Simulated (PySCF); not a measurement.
C₅H₂ClNO₂S₂.
Cartesian coordinates in Å at the GFN2-xTB level; atoms count from 1:
```
atom  x, y, z in Å
N1     3.7771    1.0577    1.4797
C2     2.7889    0.7285    1.0009
C3     1.5917    0.3161    0.4015
C4     1.4711   -0.4841   -0.7128
C5     0.1315   -0.7138   -1.0601
C6    -0.7228   -0.0914   -0.1982
S7    -2.4752   -0.0573   -0.2418
O8    -2.9744   -1.1896   -0.9442
O9    -2.9669    0.2647    1.0546
Cl10  -2.7869    1.5685   -1.4240
S11    0.0468    0.7928    1.0404
H12    2.3153   -0.8813   -1.2471
H13   -0.2007   -1.3103   -1.8891
```

NICS = −σ at a ghost point: NICS(0) at the centroid of the ring atoms, NICS(1) 1 Å to either side along the normal of their mean plane, zz for the tensor component along that normal. Level: GIAO PBE0/pcSseg-1 (PySCF, non-relativistic, gas phase) on the GFN2-xTB geometry, one conformer.

Ring bond lengths (Å), with Mayer bond orders in brackets: C3–C4 1.377 (1.46), C4–C5 1.403 (1.32), C5–C6 1.364 (1.45), C6–S11 1.705 (1.13), S11–C3 1.738 (1.14).

Q: Give the NICS values of each ring in ppm.

A: 
```csv
ring,type,NICS(0),"NICS(1), two faces","NICS(1)zz, two faces",rms pucker (Å),"centre to ring atoms, mean (Å)"
C3–C4–C5–C6–S11,5-membered ring with S; formal bonds all aromatic,-13.6,-11.5 / -11.2,-24.9 / -24.0,0.00,1.28
```

Q: What can be read from them?

A: 
- C3–C4–C5–C6–S11: mean NICS(1)zz -24.5 ppm, shielded. The ring is flat and has no four-coordinate atom; by the NICS criterion it is aromatic.

Q: And the bond-length index? HOMA = 1 − mean of α(R − Ropt)² over the ring bonds, with Krygowski's 1993 parameters (CC: Ropt 1.388 Å, α 257.7 Å⁻²; CS: Ropt 1.677 Å, α 94.09 Å⁻²).

A: 
- C3–C4–C5–C6–S11: HOMA 0.87; the largest term is that of S11–C3, α(R − Ropt)² = 0.35. The geometric and the magnetic index point the same way.

Q: List the ring angles and the Hirshfeld charges of the ring atoms.

A: 
- C3–C4–C5–C6–S11: C3 112.3° (-0.005 e), C4 112.3° (-0.032 e), C5 111.5° (-0.039 e), C6 114.4° (-0.063 e), S11 89.5° (+0.189 e); sum 540.0° against 540° for a flat convex ring.

The PBE0/pcSseg-1 NMR shielding run behind this (13 atoms in its input) took 2.2 min (wall time) on one thread (processor not recorded).
